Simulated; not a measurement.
A set of 12 reactions (substitution), with CCSD(T)/CBS values in kJ/mol:

```csv
reaction,ΔE
`C=C[SiH](O)[SiH2]O` + `O[SiH2]F` → `C=CO[SiH2]F` + `O[SiH2][SiH2]O`,73.4
`C[CH](C)[In]([OH])[SH]` + `[NH2][W]([OH])(=[S])=[S]` → `C[O][W]([NH2])(=[S])=[S]` + `C[CH2][In]([OH])[SH]`,40.5
`NC[SiH2][SiH2]Cl` + `CBS` → `CBSCN` + `[SiH3][SiH2]Cl`,16.6
`C[SiH2][B]([AlH2])[SiH3]` + `N=C1O[SiH]1O` → `CO[SiH]1OC1=N` + `[AlH2][B]([SiH3])[SiH3]`,91.9
`C[CH](C)[GaH][CH](C)C` + `[NH2][Hf]([F])([Cl])[Cl]` → `CC(C)[NH][Hf]([F])([Cl])[Cl]` + `C[CH](C)[GaH2]`,31.2
`N[CH](F)[AlH][OH]` + H₂Se → `NC(F)[SeH]` + `[OH][AlH2]`,29.8
`CC(C)=CN` + H–F → `CC(C)=CF` + NH₃,22.5
`NC(F)[SiH2]O` + HCl → `O[SiH2]C(F)Cl` + NH₃,11.9
`C[CH2][Ge][O]C` + `O=C[SiH](O)O` → `CO[SiH](O)C=O` + `C[CH2][Ge][OH]`,4.6
`CC(F)C(=N)O` + `OCF` → `CC(F)OCF` + `N=CO`,5.6
`C#CB(Cl)Cl` + H₂S → `C#CS` + `ClBCl`,85.6
`O[CH2][AlH][Cl]` + `[NH2][AlH2]` → `OC[NH][AlH2]` + `[AlH2][Cl]`,23.2
```

Computed with an electronic-structure code on PBE0-D4/def2-TZVP structures; ΔE is electronic, products minus reactants. CCSD(T)/CBS adds triple-zeta CCSD(T) − MP2 to the extrapolated MP2 energy (def2 sets, frozen cores). This one scheme is used for every species. Functionals use def2-TZVPP. B3LYP here is the variant with VWN-RPA as its local correlation; programs differ in this. def2 core potentials past Kr. For Ga, Ge, Hf, In, Se, W outer-core shells are correlated without core-valence functions, which leaves a few kJ/mol of doubt a bond. Scalar relativity is left out up to krypton. Each species was taken in one conformer, which may not be the lowest.

Q: Give the mean, mean absolute and largest difference (level minus CCSD(T)/CBS, kJ/mol) for: PBE-D4, r2SCAN-D4, B3LYP-D4, ωB97X-V, ωB97M-V, PBE, r2SCAN, B3LYP, MP2/def2-TZVPP, SCS-MP2/def2-TZVPP, CCSD/def2-TZVPP, SCS-MP2/def2-QZVPP, MP2/CBS(def2), CCSD/CBS(def2). (An estimate is asked.)

A: the program gave:
```csv
level,mean,mean absolute,largest
PBE-D4,-2.9,3.5,-11.5
r2SCAN-D4,-3.2,3.8,-10.1
B3LYP-D4,-3.8,4.6,-11.5
ωB97X-V,-4.7,5.6,-10.9
ωB97M-V,-2.3,3.5,-9.4
PBE,-3.9,4.6,-14.8
r2SCAN,-3.6,4.1,-11.2
B3LYP,-5.3,6.4,-15.6
MP2/def2-TZVPP,0.6,2.8,7.0
SCS-MP2/def2-TZVPP,-2.6,3.0,-6.7
CCSD/def2-TZVPP,-2.1,3.6,-6.0
SCS-MP2/def2-QZVPP,-1.3,1.5,-3.5
MP2/CBS(def2),2.7,3.7,10.2
CCSD/CBS(def2),0.0,1.1,2.5
```

The largest T1 diagnostic in the set is 0.022, for `[NH2][W]([OH])(=[S])=[S]` (customary mark 0.02).

CCSD(T)/CBS is a level of theory with its own doubt, and the functionals carry their triple-zeta basis error, so these figures describe this set and don't rank the functionals.

Wall times of runs on species here (2 to 22 atoms): PBE-D4/def2-TZVPP single point (47 runs), 0.2 to 12 s each on 2 to 8 threads, plus one NVIDIA H100 GPU for 6 of the runs; B97M-V/def2-TZVPP single point (32 runs), 0.45 to 13 s each on 2 to 8 threads, plus one NVIDIA H100 GPU for 3 of the runs; wB97M-V/def2-TZVPP single point (47 runs), 0.55 to 20 s each on 2 to 8 threads, plus one NVIDIA H100 GPU for 6 of the runs; PBE0-D4/def2-TZVP vibrational analysis (31 runs), 1.2 s to 3.5 min each on 2 to 8 threads, plus one NVIDIA H100 GPU for 2 of the runs. They ran on various AMD EPYC, Arm Neoverse and Intel Xeon processors (where recorded). Some hosts and some GPUs were shared with other jobs. The program was a development build.
